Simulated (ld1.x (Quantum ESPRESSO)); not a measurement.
## Scattering properties, ultrasoft potential for tantalum (Ta)

Ta, ultrasoft, made with ld1.x (Quantum ESPRESSO) 7.5 (PBE, scalar-relativistic). Core [Kr] 4d10 4f14 5s2, reference 5p6 5d2 6s0 6p0 (charge +3). Waves: 6s (bound, empty): rcut 1.85, rcutus 2.40 bohr; 6s channel at -1.05 Ry: rcut 1.85, rcutus 2.40 bohr; 5p (bound): rcut 1.65, rcutus 2.10 bohr; 6p (bound, empty): rcut 1.65, rcutus 2.10 bohr; 5d (bound): rcut 1.95, rcutus 2.25 bohr; 5d channel at -0.9 Ry: rcut 1.95, rcutus 2.25 bohr. Local part: all-electron potential smoothed inside 1.75 bohr (lloc = -1). Core correction: none. Augmentation charge: built from norm-conserving waves at rcut, not smoothed further.

The phase is arctan(r·u′/u) with u = r·R(r), unwrapped; energies in Ry, scanned from -7 to 5 Ry. A pole is an energy at which the radial function vanishes at the test radius. The pseudo phase is shifted by a multiple of π to meet the all-electron one at the reference energy, and phase errors are pseudo minus all-electron; the curves can meet again beyond the range given. Levels narrower than the energy grid can be missing from the lists of poles.

```json
{"channel": "s", "radius (bohr)": "2.59", "reference energy (Ry)": "-2.00", "poles, all-electron": "0.64", "poles, pseudo": "-6.17, 0.54, 3.30", "unbroken range about the reference energy with phases within 0.05 rad": "-6.1 to 1.5", "phase error 1 Ry above the reference energy (rad)": "-0.000"}
{"channel": "p", "radius (bohr)": "2.59", "reference energy (Ry)": "-1.48", "poles, all-electron": "-4.82, 2.40", "poles, pseudo": "-4.82, -0.17", "unbroken range about the reference energy with phases within 0.05 rad": "not even at the reference energy", "phase error 1 Ry above the reference energy (rad)": "+0.886"}
{"channel": "d", "radius (bohr)": "2.59", "reference energy (Ry)": "-2.14", "poles, all-electron": "-1.53", "poles, pseudo": "-1.53, 4.99", "unbroken range about the reference energy with phases within 0.05 rad": "below 0.9", "phase error 1 Ry above the reference energy (rad)": "+0.001"}
```

Note: ghost state, extra bound levels that the all-electron valence spectrum of the same l lacks: s at -82.5 eV (p not tested). A true bound ghost makes a file unfit for plane-wave use. Its overlap operator is not positive definite in a basis up to 400 Ry (lowest eigenvalue p -0.07), so the file is unfit for use: the generalised eigenproblem breaks down once the basis is large enough, and its test numbers describe a broken file.

Phases in the d channel:

```json
{"E (Ry)": "-7.00", "all-electron": "1.398", "pseudo": "1.398"}
{"E (Ry)": "-6.74", "all-electron": "1.393", "pseudo": "1.393"}
{"E (Ry)": "-6.48", "all-electron": "1.387", "pseudo": "1.388"}
{"E (Ry)": "-6.22", "all-electron": "1.381", "pseudo": "1.382"}
{"E (Ry)": "-5.96", "all-electron": "1.375", "pseudo": "1.375"}
{"E (Ry)": "-5.70", "all-electron": "1.367", "pseudo": "1.368"}
{"E (Ry)": "-5.44", "all-electron": "1.359", "pseudo": "1.360"}
{"E (Ry)": "-5.18", "all-electron": "1.350", "pseudo": "1.350"}
{"E (Ry)": "-4.92", "all-electron": "1.339", "pseudo": "1.339"}
{"E (Ry)": "-4.66", "all-electron": "1.326", "pseudo": "1.326"}
{"E (Ry)": "-4.40", "all-electron": "1.310", "pseudo": "1.311"}
{"E (Ry)": "-4.14", "all-electron": "1.291", "pseudo": "1.291"}
{"E (Ry)": "-3.88", "all-electron": "1.266", "pseudo": "1.266"}
{"E (Ry)": "-3.62", "all-electron": "1.232", "pseudo": "1.233"}
{"E (Ry)": "-3.36", "all-electron": "1.183", "pseudo": "1.184"}
{"E (Ry)": "-3.10", "all-electron": "1.104", "pseudo": "1.105"}
{"E (Ry)": "-2.84", "all-electron": "0.951", "pseudo": "0.953"}
{"E (Ry)": "-2.58", "all-electron": "0.555", "pseudo": "0.557"}
{"E (Ry)": "-2.32", "all-electron": "-0.505", "pseudo": "-0.505"}
{"E (Ry)": "-2.06", "all-electron": "-1.214", "pseudo": "-1.214"}
{"E (Ry)": "-1.80", "all-electron": "-1.453", "pseudo": "-1.453"}
{"E (Ry)": "-1.54", "all-electron": "-1.567", "pseudo": "-1.566"}
{"E (Ry)": "-1.28", "all-electron": "-1.637", "pseudo": "-1.636"}
{"E (Ry)": "-1.02", "all-electron": "-1.690", "pseudo": "-1.689"}
{"E (Ry)": "-0.76", "all-electron": "-1.735", "pseudo": "-1.735"}
{"E (Ry)": "-0.50", "all-electron": "-1.779", "pseudo": "-1.780"}
{"E (Ry)": "-0.24", "all-electron": "-1.827", "pseudo": "-1.828"}
{"E (Ry)": "0.02", "all-electron": "-1.882", "pseudo": "-1.885"}
{"E (Ry)": "0.28", "all-electron": "-1.952", "pseudo": "-1.959"}
{"E (Ry)": "0.54", "all-electron": "-2.050", "pseudo": "-2.064"}
{"E (Ry)": "0.80", "all-electron": "-2.197", "pseudo": "-2.229"}
{"E (Ry)": "1.06", "all-electron": "-2.444", "pseudo": "-2.515"}
{"E (Ry)": "1.32", "all-electron": "-2.865", "pseudo": "-3.009"}
{"E (Ry)": "1.58", "all-electron": "-3.430", "pseudo": "-3.599"}
{"E (Ry)": "1.84", "all-electron": "-3.884", "pseudo": "-4.005"}
{"E (Ry)": "2.10", "all-electron": "-4.152", "pseudo": "-4.232"}
{"E (Ry)": "2.36", "all-electron": "-4.309", "pseudo": "-4.366"}
{"E (Ry)": "2.62", "all-electron": "-4.408", "pseudo": "-4.452"}
{"E (Ry)": "2.88", "all-electron": "-4.477", "pseudo": "-4.513"}
{"E (Ry)": "3.14", "all-electron": "-4.527", "pseudo": "-4.557"}
{"E (Ry)": "3.40", "all-electron": "-4.565", "pseudo": "-4.592"}
{"E (Ry)": "3.66", "all-electron": "-4.596", "pseudo": "-4.620"}
{"E (Ry)": "3.92", "all-electron": "-4.621", "pseudo": "-4.643"}
{"E (Ry)": "4.18", "all-electron": "-4.642", "pseudo": "-4.663"}
{"E (Ry)": "4.44", "all-electron": "-4.661", "pseudo": "-4.681"}
{"E (Ry)": "4.70", "all-electron": "-4.678", "pseudo": "-4.696"}
{"E (Ry)": "4.96", "all-electron": "-4.692", "pseudo": "-4.711"}
```

Timing: the run behind this took 3.3 s on one thread (processor not recorded).
